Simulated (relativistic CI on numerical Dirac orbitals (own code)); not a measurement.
# Energy levels of Pa LXXXVII

These numbers are calculated, not measured: Dirac-Coulomb-Breit CI, orbitals from a KLI potential per configuration, model QED, unscaled Slater integrals (own radial code, finite nucleus).

Configurations in the expansion (outside the closed core 1s2): 2s²2p, 2s2p², 2p³, 2s²3s, 2p²3s, 2s²3p, 2p²3p, 2s²3d, 2p²3d, 2s2p3s, 2s2p3p, 2s2p3d, 2s²4s, 2s²4p, 2s²4d, 2s²4f. Levels of other configurations are missing.

```tsv
No.	Configuration	Term	J	E (10³ cm⁻¹)	%	Next component (%)	Lifetime (s)	jj configuration (%)
41	2p²3p	²P°	3/2	157696	32	17 ⁴D°	8.75e-16	2p1/2^2 3p3/2 (90)
42	2p²3d	²D	3/2	158087	43	31 ⁴F	1.38e-15	2p1/2^2 3d3/2 (99)
43	2p²3d	²D	5/2	160457	37	17 ⁴D	2.67e-16	2p1/2^2 3d5/2 (99)
44	2s2p3s	⁴P°	5/2	175076	100		1.72e-15	2s 2p3/2 3s (100)
45	2s2p3s	²P°	3/2	175392	74	25 ⁴P°	9.81e-16	2s 2p3/2 3s (100)
46	2s2p3s	²P°	1/2	176148	89	10 ⁴P°	8.50e-16	2s 2p3/2 3s (100)
47	2s2p3p	²D	5/2	176198	44	38 ⁴D	7.87e-16	2s 2p3/2 3p1/2 (100)
48	2s2p3p	⁴P	3/2	176207	45	27 ⁴S	2.01e-15	2s 2p3/2 3p1/2 (100)
49	2s2p3s	²P°	3/2	176243	82	17 ⁴P°	1.63e-15	2s 2p3/2 3s (100)
50	2s2p3p	²P	1/2	177163	46	29 ²S	7.29e-16	2s 2p3/2 3p1/2 (99)
51	2s2p3p	²D	3/2	177174	61	20 ²P	1.11e-15	2s 2p3/2 3p1/2 (99)
52	2p²3s	⁴P	3/2	178437	88	10 ²P	1.94e-15	2p1/2 2p3/2 3s (99)
53	2p²3s	²P	1/2	178554	66	33 ⁴P	9.59e-16	2p1/2 2p3/2 3s (99)
54	2p²3s	²D	5/2	178577	66	34 ⁴P	1.75e-15	2p1/2 2p3/2 3s (100)
55	2p²3s	²D	3/2	178670	64	35 ²P	1.01e-15	2p1/2 2p3/2 3s (100)
56	2p²3p	⁴P°	1/2	179167	49	28 ⁴D°	4.76e-16	2p1/2 2p3/2 3p1/2 (100)
57	2p²3p	⁴D°	3/2	179211	54	23 ²D°	4.75e-16	2p1/2 2p3/2 3p1/2 (100)
58	2p²3p	²F°	5/2	179302	51	30 ²D°	4.75e-16	2p1/2 2p3/2 3p1/2 (100)
59	2p²3p	²P°	3/2	179903	43	25 ²D°	4.92e-16	2p1/2 2p3/2 3p1/2 (99)
60	2s2p3p	⁴D	7/2	185202	100		4.04e-14	2s 2p3/2 3p3/2 (100)
61	2s2p3p	²P	3/2	185328	55	32 ⁴S	1.20e-15	2s 2p3/2 3p3/2 (100)
62	2s2p3p	⁴P	5/2	185533	53	43 ²D	1.32e-15	2s 2p3/2 3p3/2 (100)
63	2s2p3p	²S	1/2	185590	47	41 ²P	7.25e-16	2s 2p3/2 3p3/2 (100)
64	2s2p3d	⁴D°	5/2	185931	43	23 ²D°	2.33e-16	2s 2p3/2 3d3/2 (100)
65	2s2p3d	⁴D°	3/2	186000	43	39 ⁴P°	2.14e-16	2s 2p3/2 3d3/2 (100)
66	2s2p3d	²F°	7/2	186014	47	43 ⁴F°	2.45e-16	2s 2p3/2 3d3/2 (99)
67	2s2p3d	⁴P°	1/2	186073	81	16 ⁴D°	2.38e-16	2s 2p3/2 3d3/2 (100)
68	2s2p3p	²D	5/2	186273	71	17 ⁴D	1.40e-15	2s 2p3/2 3p3/2 (100)
69	2s2p3p	²P	3/2	186482	57	29 ²D	1.54e-15	2s 2p3/2 3p3/2 (100)
70	2s2p3p	²S	1/2	186527	59	24 ²P	6.95e-15	2s 2p3/2 3p3/2 (100)
71	2s2p3d	²D°	3/2	186926	62	13 ⁴F°	2.18e-16	2s 2p3/2 3d3/2 (98)
72	2s2p3d	²F°	5/2	186959	68	16 ⁴F°	2.38e-16	2s 2p3/2 3d3/2 (100)
73	2s2p3d	²P°	1/2	187070	72	23 ⁴D°	2.08e-16	2s 2p3/2 3d3/2 (99)
74	2s2p3d	⁴F°	9/2	188006	100		8.36e-13	2s 2p3/2 3d5/2 (100)
75	2s2p3d	²D°	5/2	188257	40	31 ⁴P°	3.05e-16	2s 2p3/2 3d5/2 (94)
76	2s2p3d	⁴D°	7/2	188303	48	36 ²F°	2.16e-16	2s 2p3/2 3d5/2 (91)
77	2s2p3d	²D°	3/2	188361	30	28 ²P°	3.82e-16	2s 2p3/2 3d5/2 (72)
78	2p²3p	²P°	1/2	188454	30	24 ⁴P°	6.23e-16	2p1/2 2p3/2 3p3/2 (79)
79	2p²3p	⁴D°	5/2	188460	48	35 ⁴P°	9.09e-16	2p1/2 2p3/2 3p3/2 (96)
80	2p²3p	²F°	7/2	188579	59	30 ⁴D°	6.29e-16	2p1/2 2p3/2 3p3/2 (89)
81	2p²3p	²D°	3/2	188607	38	24 ²P°	5.77e-16	2p1/2 2p3/2 3p3/2 (74)
82	2s2p3d	²P°	1/2	188658	63	10 2p²3p ²P°	2.89e-16	2s 2p3/2 3d5/2 (77)
83	2p²3p	⁴S°	3/2	188832	35	28 ²D°	9.20e-16	2p1/2 2p3/2 3p3/2 (99)
84	2p²3p	²D°	5/2	188899	64	14 ²F°	8.92e-16	2p1/2 2p3/2 3p3/2 (95)
85	2p²3d	⁴F	5/2	189054	51	40 ²F	1.71e-15	2p1/2 2p3/2 3d3/2 (100)
86	2p²3d	⁴F	3/2	189059	43	26 ²P	6.65e-16	2p1/2 2p3/2 3d3/2 (100)
87	2s2p3d	²F°	7/2	189141	71	15 ⁴F°	8.81e-16	2s 2p3/2 3d5/2 (97)
88	2p²3d	⁴D	1/2	189145	77	16 ²P	1.09e-15	2p1/2 2p3/2 3d3/2 (100)
89	2p²3d	²G	7/2	189188	57	25 ²F	3.68e-15	2p1/2 2p3/2 3d3/2 (100)
90	2p²3p	²P°	1/2	189196	85	8 ⁴D°	9.32e-16	2p1/2 2p3/2 3p3/2 (97)
91	2s2p3d	²D°	5/2	189314	60	22 ²F°	1.83e-16	2s 2p3/2 3d5/2 (96)
92	2s2p3d	²P°	3/2	189331	69	15 ²D°	2.61e-16	2s 2p3/2 3d5/2 (100)
93	2p²3d	²D	5/2	189347	38	32 ²F	1.88e-16	2p1/2 2p3/2 3d3/2 (100)
94	2p²3d	²D	3/2	189394	48	24 ²P	1.88e-16	2p1/2 2p3/2 3d3/2 (100)
95	2p²3d	²P	1/2	189511	40	30 ⁴P	1.81e-16	2p1/2 2p3/2 3d3/2 (100)
96	2s²4s	²S	1/2	190132	100		1.76e-15	4s (100)
97	2s²4p	²P°	1/2	190538	100		3.31e-15	4p1/2 (100)
98	2p²3d	⁴D	7/2	191262	47	38 ⁴F	5.16e-15	2p1/2 2p3/2 3d5/2 (100)
99	2p²3d	²G	9/2	191398	66	34 ⁴F	8.39e-15	2p1/2 2p3/2 3d5/2 (100)
100	2p²3d	²P	3/2	191446	44	23 ⁴P	3.46e-16	2p1/2 2p3/2 3d5/2 (100)
101	2p²3d	²F	5/2	191459	44	18 ⁴D	2.96e-16	2p1/2 2p3/2 3d5/2 (100)
102	2p²3d	²D	5/2	191616	51	34 ⁴P	1.75e-16	2p1/2 2p3/2 3d5/2 (100)
103	2p²3d	²F	7/2	191677	72	13 ⁴F	1.64e-16	2p1/2 2p3/2 3d5/2 (100)
104	2p²3d	²D	3/2	191790	58	28 ²P	2.38e-16	2p1/2 2p3/2 3d5/2 (100)
105	2p²3d	²P	1/2	191839	55	39 ²S	2.32e-16	2p1/2 2p3/2 3d5/2 (100)
106	2s²4p	²P°	3/2	194357	100		7.08e-15	4p3/2 (100)
107	2s²4d	²D	3/2	194577	100		5.04e-16	4d3/2 (100)
108	2s²4d	²D	5/2	195550	100		5.99e-16	4d5/2 (100)
109	2s²4f	²F°	5/2	195670	100		1.12e-15	4f5/2 (100)
110	2s²4f	²F°	7/2	196122	100		1.19e-15	4f7/2 (100)
```

Energies count from the lowest computed level; ° marks odd parity; lifetimes are radiative, by E1, M1, E2, M2 decay to levels of this space only. Filled j subshells are mostly left out of the jj labels.

The mean weight of the leading LS term, summed over parents, in these 70 levels is 62 %, and that of the leading jj configuration (from the same eigenvectors) 98 %, so jj coupling describes them better and the LS labels are nominal.

At this charge energies of transitions that change n are usually good to better than 1 %, and those within a shell (Δn = 0) to a few per cent.

LS names give the leading component of a level, which can be under half, so a name can repeat, a term be missing and a line seem to break the LS rules.

The run behind this took 0.51 s of wall time on one thread (processor not recorded).
